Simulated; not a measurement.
Reaction (cleavage of the Si–Si bond): `O[SiH](F)[SiH2]F` + `BC(=C)O` → `BC(=C)O[SiH2]F` + `O[SiH2]F`

Program: an electronic-structure code. Geometries: PBE0-D4/def2-TZVP. ΔE: electronic, gas phase. CCSD(T)/CBS adds triple-zeta CCSD(T) − MP2 to the extrapolated MP2 energy (def2 sets, frozen cores). DFT in def2-TZVPP. One conformer a species, not always the lowest.

| level | ΔE (kJ/mol) |
| --- | --- |
| PBE0-D4 | -103.9 |
| PBE | -91.3 |

What does CCSD(T)/CBS give? (An estimate is asked.)

The calculation gave: -123.9 kJ/mol. The listed levels differ from it by 20.0, 32.6 kJ/mol.

Largest T1 diagnostic among the species: 0.013.

In def2-TZVPP, CCSD(T) changes the Hartree–Fock value by +16.6 kJ/mol (the triples alone add +2.3 kJ/mol) and MP2 changes it by +7.7 kJ/mol. From PBE to PBE0 (25 % exact exchange), in def2-TZVPP and without D4, ΔE moves by −11.4 kJ/mol.

CCSD(T)/CBS has its own doubt, a few kJ/mol and more with outer-core shells, so smaller differences from it don't rank the levels.

Wall times of runs on species here: CCSD(T)/def2-TZVPP single point (4 runs), 16 s to 3.8 min each. They ran on 2 to 4 threads of Arm Neoverse V2 or Intel Xeon at 2.5 GHz (where recorded). Some shared hosts; development build.
